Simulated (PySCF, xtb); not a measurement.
Ga(Cp) (C5H5Ga), SMILES [Ga+].c1cc[cH-]c1 (of its parts, which are bonded in the computed structure), neutral, multiplicity 1.

Harmonic wavenumbers (cm⁻¹) from xtb with GFN2-xTB at its own minimum, in rising order: 173, 173, 200, 525, 525, 755, 756, 767, 782, 782, 810, 810, 1034, 1035, 1074, 1074, 1182, 1212, 1395, 1395, 1428, 1428, 3061, 3062, 3075, 3076, 3087.

Question: What does PBE-D3(BJ)/def2-SVP in PySCF 2.14.0 give at its own minimum? (An estimate is asked for; the answer gives what the named calculation found.)

Answer: 182, 201, 201, 570, 570, 774, 774, 777, 816, 816, 872, 872, 998, 998, 1040, 1040, 1123, 1230, 1379, 1379, 1429, 1429, 3160, 3160, 3175, 3175, 3186. Paired by order, the mean absolute difference is 41 cm⁻¹ and the zero-point energies are 49.6 and 50.5 kcal/mol.
